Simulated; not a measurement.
Saddle point of C₃H₁₁FSi, closed shell (C₃H₁₀Si (C[SiH](C)C) + HF → C₂H₇FSi (C[SiH](C)F) + CH₄; bonds formed: Si1–F7, C2–H6; bonds broken: Si1–C2, H6–F7), PBE0-D4/def2-TZVP structure:

Si1  (-0.085, 0.013, -0.331)
C2  (-0.837, 0.915, 1.471)
C3  (-0.563, -1.751, -0.687)
C4  (1.438, 0.753, -1.104)
H5  (-1.200, 0.797, -0.971)
H6  (0.185, 0.096, 1.465)
F7  (1.082, -0.671, 1.177)
H8  (-0.750, 1.945, 1.131)
H9  (-1.860, 0.559, 1.363)
H10  (-0.609, 0.913, 2.548)
H11  (-1.358, -2.072, -0.008)
H12  (-0.953, -1.826, -1.705)
H13  (0.280, -2.429, -0.560)
H14  (2.307, 0.108, -0.977)
H15  (1.258, 0.932, -2.167)
H16  (1.665, 1.719, -0.644)
(Å)

Energies are electronic, without zero-point energy. Barriers and step energies count from the start structure reached by relaxing down the imaginary mode; all methods use the PBE0-D4 structures, on which another method's saddle can fall below an end. Program: an electronic-structure code. Basis: def2-TZVPP, with def2-QZVPP for the basis limit. Cores are frozen in the correlated methods. B3LYP uses VWN-RPA correlation. Extrapolation: Hartree–Fock as exp(−7.88 √X), correlation as X^−2.97.

```csv
method,barrier (kJ/mol),step energy (kJ/mol)
SPW92,94.6,-127.7
PBE-D4,?,-135.0
BLYP-D4,?,-149.4
r2SCAN-D4,134.8,-148.9
B97M-V,149.3,-156.7
PBE0-D4,144.9,-138.0
B3LYP-D4,153.0,-151.6
r2SCAN0-D4,149.0,-148.1
BHLYP-D4,172.5,-157.8
CAM-B3LYP-D4,152.6,-155.1
wB97X-V,?,-148.2
wB97M-V,148.0,-146.8
B2PLYP,158.1,-155.0
PBE-QIDH,156.7,-143.3
RPA on PBE,161.1,-146.4
HF,223.7,-176.4
MP2,157.6,-143.6
CCSD,174.7,-148.8
CCSD(T),163.9,-144.7
```

(1) Fill in the withheld barriers. (Judge from chemistry; the value comes from the calculation.)

The T1 diagnostic stays at or below 0.012.

Answers

(1) Computed: BLYP-D4 140.1; PBE-D4 126.1; wB97X-V 152.7 kJ/mol. Each is the energy of the saddle less that of the start structure, by the same method.

For comparison, the barrier by CCSD(T) at an estimated basis limit (MP2 extrapolated from triple and quadruple zeta, plus CCSD(T) − MP2 in triple zeta) is 161.6 kJ/mol.

For scale, one of the runs: CCSD(T)/def2-TZVPP, 320 basis functions, launched by `dft run in.yaml --threads 8 --pin off --events-out ev --progress --plain --max-ram 19148MiB`. The run took 5.4 min on 8 CPU threads of an Intel Xeon (shared host), with 13 GiB of host memory at its peak.
